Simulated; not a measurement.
Reactions of CH₆AlFSi (`[F][AlH][CH2][SiH3]`).

Calculated with an electronic-structure code (gas phase, PBE0-D4/def2-TZVP geometries, no zero-point term in ΔE). CCSD(T)/CBS is the MP2 limit (def2-TZVPP, def2-QZVPP) plus CCSD(T) − MP2 in def2-TZVPP, frozen cores. This one scheme is used for every species. Open shells (•) are unrestricted, without spin–orbit coupling. For Se outer-core shells are correlated without core-valence functions, which leaves a few kJ/mol of doubt a bond. Scalar relativity is left out up to krypton. One conformer a species, not always the lowest.

```
                                                                         reaction  HF/CBS(def2) (kJ/mol)  CCSD(T)/CBS(def2) (kJ/mol)
    `[F][AlH][CH2][SiH3]` + `C[S][Zn][F]` → `C[S][AlH][F]` + `[F][Zn][CH2][SiH3]`                     -4                         -18
             `[F][AlH][CH2][SiH3]` + `N[SiH3]` → `[F][AlH][NH][SiH3]` + `C[SiH3]`                   -103                         -95
                           `[F][AlH][CH2][SiH3]` + H–F → `FC[SiH3]` + `[F][AlH2]`                    105                         138
`[F][AlH][CH2][SiH3]` + `F[SiH]1C[Se]1` → `[SiH3][SiH]1C[Se]1` + `F[CH2][AlH][F]`                    265                         259
                     `[F][AlH][CH2][SiH3]` + CH₃NH₂ → `C[NH][AlH][F]` + `C[SiH3]`                    -89                         -82
                       `[F][AlH][CH2][SiH3]` + CH₃OH → `C[O][AlH][F]` + `C[SiH3]`                   -142                        -126
                             `[F][AlH][CH2][SiH3]` → `[F][AlH]`• + `[CH2][SiH3]`•                    245                         367
`[F][AlH][CH2][SiH3]` + `C[Se][SiH](F)Cl` → `C[Se][AlH][F]` + `F[SiH](Cl)C[SiH3]`                    -65                         -56
            `[F][AlH][CH2][SiH3]` + `N=C(N)Cl` → `N=[C](Cl)[AlH][F]` + `NC[SiH3]`                     95                          93
                                    `[F][AlH][CH2][SiH3]` → `F[CH]([AlH2])[SiH3]`                    332                         337
```

Largest T1 diagnostic: 0.016, for `[F][AlH]`•.

Wall-clock times of runs on species here (2 to 11 atoms): PBE0-D4/def2-TZVPP single point (26 runs), 0.15 to 7 s each; PBE0-D4/def2-TZVP relaxation (26 runs), 0.76 to 99 s each; MP2/def2-QZVPP single point (17 runs), 4.9 to 44 s each; PBE0-D4/def2-TZVP vibrational analysis (23 runs), 1.2 s to 5.1 min each. They ran on 2 to 4 threads of various Arm Neoverse and Intel Xeon processors (where recorded). Some hosts were shared, so the times are rough. The program was a development build.
